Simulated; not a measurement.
Reactions of C2H6GeO2, SMILES `C[CH]1[O][GeH]1[OH]`.

Program: an electronic-structure code. Geometries: PBE0-D4/def2-TZVP. ΔE: electronic, gas phase. CCSD(T)/CBS adds triple-zeta CCSD(T) − MP2 to the extrapolated MP2 energy (def2 sets, frozen cores). This one scheme is used for every species. DFT in def2-TZVPP. Triplets are unrestricted, without spin–orbit coupling. For Ge outer-core shells are correlated without core-valence functions, which leaves a few kJ/mol of doubt a bond. Scalar relativity is left out up to krypton. Each species was taken in one conformer, which may not be the lowest.

```csv
reaction,B2PLYP (kJ/mol),ωB97M-V (kJ/mol),ωB97X-V (kJ/mol),r2SCAN-D4 (kJ/mol)
`C[C@@H]1[O][Ge@@H]1[OH]` → `[OH][Ge]1([OH])[CH2][CH2]1`,-33,-38,-35,-28
`C[C@@H]1[O][Ge@@H]1[OH]` → `[CH3][GeH2][O]C=O`,-130,-129,-130,-124
`C[C@@H]1[O][Ge@@H]1[OH]` → `[GeH3][O]C1CO1`,96,88,79,94
`C[C@@H]1[O][Ge@@H]1[OH]` → `O=C(O)[CH2][GeH3]`,-69,-74,-75,-70
`C[C@@H]1[O][Ge@@H]1[OH]` + `COB(O)S` → `COB(S)OC` + `[OH][GeH]1[CH2][O]1`,73,74,71,76
`C[C@@H]1[O][Ge@@H]1[OH]` → `[CH3][GeH2][C](=O)O`,-67,-69,-68,-64
`C[C@@H]1[O][Ge@@H]1[OH]` → `C[O][Ge][O]C`,-105,-104,-95,-86
`C[C@@H]1[O][Ge@@H]1[OH]` + H₂ → `[OH][GeH]1[CH2][O]1` + CH₄,-51,-47,-47,-45
`C[C@@H]1[O][Ge@@H]1[OH]` → `[CH2]` (triplet) + `[OH][GeH]1[CH2][O]1`,448,460,468,437
`C[C@@H]1[O][Ge@@H]1[OH]` + H–F → `C[C@H]1[O][Ge@@H]1[F]` + H₂O,-27,-26,-26,-28
```

(1) Give the CCSD(T)/CBS values in the same order. (An estimate is asked.)

Largest T1 diagnostic: 0.015, for `C[O][Ge][O]C`.

Results:

(1) The calculation gave: -39, -113, 106, -57, 77, -52, -88, -44, 459, -21 kJ/mol.

Wall-clock times of runs on species here (2 to 13 atoms): B97M-V/def2-TZVPP single point (8 runs), 0.15 to 14 s each on 2 to 4 threads; CCSD(T)/def2-TZVPP single point (16 runs), 0.1 s to 5.6 min each on 2 to 4 threads, plus one NVIDIA H100 GPU for 2 of the runs. They ran on various AMD EPYC and Arm Neoverse processors (where recorded). Some hosts and some GPUs were shared, and the program was a development build.
